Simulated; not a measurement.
Reactions of C2H9AsSi, SMILES `CC[AsH][SiH3]`.

Gas-phase electronic energies from the program, PBE0-D4/def2-TZVP geometries. CCSD(T)/CBS adds triple-zeta CCSD(T) − MP2 to the extrapolated MP2 energy (def2 sets, frozen cores). This one scheme is used for every species. DFT in def2-TZVPP. Elements past krypton have def2 core potentials. For As, Cd, Ga outer-core shells are correlated without core-valence functions, which leaves a few kJ/mol of doubt a bond. Scalar relativity is left out up to krypton. Each species was taken in one conformer, which may not be the lowest.

| reaction | RPA@PBE/def2-TZVPP (eV) | CCSD(T)/def2-SVP (eV) | PBE-D4 (eV) |
| --- | --- | --- | --- |
| `CC[AsH][SiH3]` + H–F → `CCF` + `[SiH3][AsH2]` | 0.40 | 0.22 | 0.38 |
| `CC[AsH][SiH3]` + `N[SiH2][GaH2]` → `CN[SiH2][GaH2]` + `C[AsH][SiH3]` | 0.33 | 0.29 | 0.33 |
| `CC[AsH][SiH3]` + silanol → `CCO[SiH3]` + `[SiH3][AsH2]` | 0.44 | 0.24 | 0.45 |
| `CC[AsH][SiH3]` + `[CH3][Cd][NH2]` → `C[CH2][Cd][NH2]` + `C[AsH][SiH3]` | 0.14 | 0.13 | 0.14 |

(1) Give the CCSD(T)/CBS values in the same order. (Best estimate.)

Largest T1 diagnostic: 0.013, for `[CH3][Cd][NH2]`.

## Answers

(1) The program gave: 0.51, 0.38, 0.51, 0.17 eV.

Wall-clock times of runs on species here: PBE0-D4/def2-TZVP vibrational analysis (11 runs), 1.2 s to 3.4 min each. They ran on 2 to 4 threads of various AMD EPYC, Arm Neoverse and Intel Xeon processors (where recorded), plus one NVIDIA H100 GPU for one of the runs. Some shared hosts and GPUs; development build.
